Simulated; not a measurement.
Exchange energies: the exact (Fock) value of the Kohn-Sham orbitals and density-functional approximations, in hartree. Species: No2+ [Rn] 5f14; Ac86+ [He] 2s1; Eu22+ [Kr] 4d5. All-electron calculation, non-relativistic Kohn-Sham, exchange-only B88, spin-polarised, spherical densities, point nucleus. Program: a radial shooting solver on a logarithmic mesh with Libxc functionals. Every spin shell is full or empty, so the densities are truly spherical. Functionals are evaluated on that one density, not self-consistently.

| functional | No2+ | Ac86+ | Eu22+ |
|---|---|---|---|
| exact | -511.455 | -63.8850 | -207.810 |
| LDA | -494.26 | -55.480 | -197.87 |
| OPTX | -522.81 | -63.722 | -210.65 |
| AM05 | -495.07 | -57.299 | -198.63 |
| SOGGA | -503.31 | -60.186 | -203.11 |
| G96 | -514.09 | -63.773 | -208.55 |
| EV93 | -508.73 | -66.472 | -207.18 |
| APBE | -512.64 | -63.970 | -208.31 |
| TPSS | -509.16 | -64.101 | -207.06 |
| revTPSS | -507.12 | -64.014 | -205.82 |
| SCAN | -511.56 | -63.715 | -208.05 |
| Tao-Mo | -507.41 | -64.155 | -206.04 |

Run times: 3 timed runs behind this needed 0.09 to 0.49 s of wall time each, on one thread (processor not recorded).
